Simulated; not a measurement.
Reactions of `[CH3][GeH2][Cl]`.

Program: an electronic-structure code. Geometries: PBE0-D4/def2-TZVP. ΔE: electronic, gas phase. CCSD(T)/CBS adds triple-zeta CCSD(T) − MP2 to the extrapolated MP2 energy (def2 sets, frozen cores). This one scheme is used for every species. DFT in def2-TZVPP. Triplets are unrestricted, without spin–orbit coupling. def2 core potentials past Kr. For Ge, I outer-core shells are correlated without core-valence functions, which leaves a few kJ/mol of doubt a bond. Scalar relativity is left out up to krypton. One conformer a species, not always the lowest.

```
                                                              reaction  CCSD/CBS(def2) (kJ/mol)  HF/CBS(def2) (kJ/mol)  PBE-D4 (kJ/mol)  CCSD(T)/CBS(def2) (kJ/mol)
                          `[CH3][GeH2][Cl]` + H₂ → `[CH3][GeH3]` + HCl                       57                     56               61                          60
`[CH3][GeH2][Cl]` + `N[SiH](Cl)Cl` → `[Cl][GeH2][NH][SiH](Cl)Cl` + CH₄                      -31                    -31              -29                         -33
                 `[CH3][GeH2][Cl]` + CH₃NH₂ → `C[NH][GeH2][CH3]` + HCl                       79                     95               81                          76
                        `[CH3][GeH2][Cl]` + HI → `[Cl][GeH2][I]` + CH₄                      -90                    -97              -94                         -91
               `[CH3][GeH2][Cl]` + `N=CS` → `S/C=[N]/[GeH2][Cl]` + CH₄                      -19                    -23              -24                         -22
                 `[CH3][GeH2][Cl]` + `CBO` → `C[BH][GeH2][Cl]` + CH₃OH                      242                    243              232                         242
                       `[CH3][GeH2][Cl]` + HI → `[CH3][GeH2][I]` + HCl                      -14                     -5              -12                         -14
                  `[CH3][GeH2][Cl]` → `[CH2]` (triplet) + `[Cl][GeH3]`                      466                    324              479                         477
                                  `[CH3][GeH2][Cl]` → `CCl` + `[GeH2]`                      301                    282              296                         305
                                   `[CH3][GeH2][Cl]` → `Cl[CH2][GeH3]`                      157                    169              151                         155
```

Largest T1 diagnostic: 0.014, for `N=CS`.

Wall-clock times of runs on species here (2 to 13 atoms): PBE0-D4/def2-TZVPP single point (22 runs), 0.05 to 3.5 s each on 2 to 4 threads, plus one NVIDIA H100 GPU for one of the runs; PBE-D4/def2-TZVPP single point (22 runs), 0.1 to 2.9 s each on 2 to 4 threads, plus one NVIDIA H100 GPU for one of the runs; PBE0-D4/def2-TZVP relaxation (22 runs), 0.15 to 33 s each on 2 to 4 threads, plus one NVIDIA H100 GPU for one of the runs; PBE0-D4/def2-TZVP vibrational analysis (19 runs), 0.15 s to 3.3 min each on 2 to 4 threads. They ran on various AMD EPYC, Arm Neoverse and Intel Xeon processors (where recorded). Some hosts and some GPUs were shared, and the program was a development build.
